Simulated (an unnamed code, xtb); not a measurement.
PBE against CCSD(T) for [C(O)H]+, multiplicity 1. Each level is taken at its own relaxed geometries (xtb for GFN-FF, GFN1-xTB, GFN2-xTB; the unnamed code for the rest; where no basis is named, def2-TZVP; correlated levels with the program's default frozen cores; DFT functionals carry a dispersion term only where D3 is named; B3LYP without a tag has the VWN-RPA local term).

The structure compared is the lowest at CCSD(T) among those that both levels reach and that pass the checks made (modes over 15 cm⁻¹, clear bonding, no singlet with degenerate open orbitals and, where defined, T1 under 0.022 for singlets or 0.03 for open shells and <S²> within 0.1 of the pure value). Its geometry at PBE:

```xyz
3

C     -0.0029     0.0000     0.0001
O      1.1093     0.0000     0.0495
H     -1.1064     0.0000    -0.0495
```
Charge +1, spin multiplicity 1.

| quantity | GFN-FF | GFN1-xTB | GFN2-xTB | B3LYP/6-31G* | HF | PBE | MP2/6-31G* | CCSD(T) |
|---|---|---|---|---|---|---|---|---|
| mean C–H bond (Å) | 1.080 | 1.094 | 1.098 | 1.099 | 1.087 | 1.105 | 1.095 | ___ |
| mean O–C bond (Å) | 1.270 | 1.091 | 1.091 | 1.113 | 1.077 | 1.113 | 1.131 | ___ |
| highest mode (cm⁻¹) | - | 3034 | 2972 | 3259 | 3381 | 3141 | 3301 | ___ |
| harmonic zero-point energy (kcal/mol) | - | 9.93 | 9.96 | 10.38 | 11.19 | 9.99 | 10.19 | ___ |

Task: Estimate the withheld CCSD(T) values from the levels shown.

Result: 
- mean C–H bond (Å), CCSD(T): 1.097
- mean O–C bond (Å), CCSD(T): 1.112
- highest mode (cm⁻¹), CCSD(T): 3212
- harmonic zero-point energy (kcal/mol), CCSD(T): 10.16

PBE − CCSD(T): mean C–H bond (Å) +0.008; mean O–C bond (Å) +0.002; highest mode (cm⁻¹) -71; harmonic zero-point energy (kcal/mol) -0.17.

A dash: that level gave no like point that passes the checks, or, for GFN-FF, its modes and saddle points are not compared.

The ab initio and DFT runs are restricted. Only some starts were tried; other isomers or loose complexes may lie lower. Modes are matched by rank, not by symmetry. 

CCSD(T) is a level with limits of its own, so these are differences from it and not errors. Differences are taken before rounding.
GFN-FF: Another run has a much lower point of the same bonds, symmetry and general shape, so the values shown, reached from a start bent to 90°, may depend on that start.
GFN-FF builds its bonding topology from the geometry at which each relaxation starts.
Bonds are judged by distance (1.2 times the sum of covalent radii, 1.32 for bridging hydrogen, 1.5 where pieces are held stiffly; atoms across a flat four-ring of two O, N, S or halogen bridges, and doubly bridged s-block atoms, are not joined).
